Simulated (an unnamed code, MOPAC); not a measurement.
Species: BaF (charge 0, doublet). SMILES: [F][Ba]
Coordinates optimised at B3LYP-D3(BJ)/def2-TZVP (unnamed code):
```
Ba
F 1 2.1684
```
Charge 0, spin multiplicity 2.

Wanted: vertical ionisation energy to the singlet, in eV. Conventions: LANL2DZ with its own core potentials from Na on; spin-orbit terms left out; six Cartesian d functions in 6-31G* and its kin unless marked 5d; each state is the SCF solution reached for its charge and spin; open shells spin-unrestricted; def2 sets with scalar-relativistic core potentials past Kr. Ab initio and DFT rows: single points at B3LYP-D3(BJ) geometries (unnamed code). Semi-empirical rows: differences of heats of formation at the shared geometry for vertical values. The spin state of an ion or metal species was assumed, not searched.

```json
[
 {"species": "charge 1, singlet", "coefficient": "+1", "E at B3LYP/6-31G* with LANL2DZ past Ar (unnamed code), Eh": "-124.86345", "E at wB97M-V/def2-TZVPD (unnamed code), Eh": "-125.16950", "heat of formation at PM6 (MOPAC), kcal/mol": "88.96"},
 {"species": "charge 0, doublet", "coefficient": "-1", "E at B3LYP/6-31G* with LANL2DZ past Ar (unnamed code), Eh": "-125.05665", "E at wB97M-V/def2-TZVPD (unnamed code), Eh": "-125.34093", "heat of formation at PM6 (MOPAC), kcal/mol": "-26.34"}
]
```

 1 Eh = 27.2114 eV and 1 eV = 23.0605 kcal/mol.

Q: Compute it at each level from the table.

A: 
- B3LYP/6-31G* with LANL2DZ past Ar: the sum of coefficient times E is 0.19320 Eh, or 5.257 eV. Result: 5.26 eV.
- wB97M-V/def2-TZVPD: the sum of coefficient times E is 0.17143 Eh, or 4.665 eV. Result: 4.66 eV.
- PM6: the sum of coefficient times heat of formation is 115.30 kcal/mol, or 5.00 eV.
